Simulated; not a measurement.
Values are calculated unless marked as measured or tabulated.
Species: the samarium ion Sm34+. Configuration: [Ar] 3d9.75 4s0.25 (fractional occupations, a model configuration). Level of theory: scalar-relativistic Kohn-Sham, MS2 meta-GGA, spin-polarised, spherical densities, finite nucleus; open shells are filled with parallel spins first (spin-orbit coupling, left out, can overturn this in heavy ions); meta-GGA in the generalised Kohn-Sham scheme; Fermi nuclear charge, rms radius 5.0819 fm (a radial shooting solver on a logarithmic mesh with Libxc functionals).

Unscreened Slater integrals over Kohn-Sham orbitals (eV). They are taken over the spin-up orbitals. Empty in this configuration: 4p.

integral    value
F0(4s,4s)  48.408
F0(4s,3d)  60.716
G2(4s,3d)  5.7321
F0(4s,3p)  59.703
G1(4s,3p)  6.0158
F0(4s,3s)  59.552
G0(4s,3s)  4.5541
F0(4s,4p)  47.923
G1(4s,4p)  32.487
F0(3d,3d)  110.33
F2(3d,3d)  56.245
F4(3d,3d)  36.190
F0(3d,3p)  103.29
F2(3d,3p)  49.892
G1(3d,3p)  54.896
G3(3d,3p)  36.162
F0(3d,3s)  102.55
G2(3d,3s)  41.998
F0(3d,4p)  60.054
F2(3d,4p)  17.388
G1(3d,4p)  5.6636
G3(3d,4p)  5.7270
F0(3p,3p)  99.120
F2(3p,3p)  49.924
F0(3p,3s)  98.393
G1(3p,3s)  64.405
F0(3p,4p)  59.043
F2(3p,4p)  18.563
G0(3p,4p)  4.9847
G2(3p,4p)  6.0502
F0(3s,3s)  97.881
F0(3s,4p)  58.828
G1(3s,4p)  5.2552
F0(4p,4p)  47.478
F2(4p,4p)  24.833

Derived for the open shells (J is the average intra-shell exchange parameter used in DFT+U). 3d: Racah B = F2/49 - 5 F4/441 = 0.7375 eV, C = 35 F4/441 = 2.872 eV, C/B = 3.89, F4/F2 = 0.643, J = (F2 + F4)/14 = 6.602 eV.

Time and hardware: the calculation behind this took 0.16 s of wall time on one thread (processor not recorded).
